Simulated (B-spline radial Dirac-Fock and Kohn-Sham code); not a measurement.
## X-ray scattering factor of Cf⁸¹⁺

System: Cf⁸¹⁺, configuration [Ne] 3s2 3p5.

Calculated with a radial finite-basis atomic code, using Dirac-Fock orbitals of the configuration average with a finite nucleus. f₀ is the Fourier transform of the spherical electron density, S the Waller-Hartree incoherent function, and s = sin θ/λ.

```
s (Å⁻¹)      f₀       S
      0  17.000   0.000
   0.05  16.997   0.003
    0.1  16.988   0.013
   0.15  16.974   0.030
    0.2  16.954   0.054
   0.25  16.928   0.084
    0.3  16.897   0.121
   0.35  16.860   0.164
    0.4  16.817   0.213
   0.45  16.769   0.268
    0.5  16.715   0.330
    0.6  16.593   0.470
    0.7  16.450   0.632
    0.8  16.287   0.815
    0.9  16.106   1.015
      1  15.908   1.232
    1.1  15.694   1.464
    1.2  15.465   1.708
    1.4  14.969   2.225
    1.6  14.431   2.768
    1.8  13.863   3.323
      2  13.276   3.878
    2.5  11.796   5.211
      3  10.404   6.403
    3.5   9.190   7.433
      4   8.187   8.312
      5   6.761   9.704
      6   5.850  10.761
```

f₀ starts at the number of electrons, 17, and has fallen to half at s ≈ 3.84 Å⁻¹. The sum of ⟨r²⟩ over the electrons is 0.1567 bohr².
